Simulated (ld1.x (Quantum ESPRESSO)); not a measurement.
Pseudopotential generation for palladium (Pd): PAW, LDA (PZ), scalar-relativistic.

ld1.x (Quantum ESPRESSO) 7.5 input, shortened:

```
&input
   title='Pd', zed=46., rel=1, dft='PZ', iswitch=3,
   config='[Kr] 4d9 5s1 5p0'
 /
 &inputp
   pseudotype=3, lpaw=.true., tm=.true., lloc=-1, rcloc=1.70,
   nlcc=.true., new_core_ps=.true., rcore=0.75,
   which_augfun='GAUSS', rmatch_augfun=1.05
 /
6
5S  1  0   1.00   0.00  1.65  2.05  0.0
5S  1  0   0.00   4.35  1.65  2.05  0.0
4P  2  1   6.00   0.00  1.40  1.70  0.0
5P  3  1   0.00   0.00  1.40  1.70  0.0
4D  3  2   9.00   0.00  1.15  1.40  0.0
4D  3  2   0.00   0.20  1.15  1.40  0.0
 &test
   configts(1)='4p6 4d9 5s1 5p0'
 /
```

All-electron outer shells of the reference configuration (LDA (PZ), scalar-relativistic, ld1.x):

| shell | level (eV) | outermost node (bohr) | outermost maximum (bohr) |
| --- | --- | --- | --- |
| 3d | -329.47 | – | 0.28 |
| 4s | -88.76 | 0.45 | 0.85 |
| 4p | -54.58 | 0.46 | 0.91 |
| 4d | -6.90 | 0.45 | 1.09 |
| 5s | -4.66 | 1.15 | 2.54 |
| 5p | -0.91 | 1.30 | 3.70 |

Is a potential produced?

No. ld1.x (Quantum ESPRESSO) 7.5 stopped with "run_pseudo: Errors in PS-KS equation": the pseudo-atom solver did not find the valence states with the expected number of nodes, which is the usual sign of a ghost state. Before that it printed "Warning: n=1, l=0 expected 0 nodes, found 1".

Timing: the run behind this lasted 1.4 s of wall time on one thread (processor not recorded).
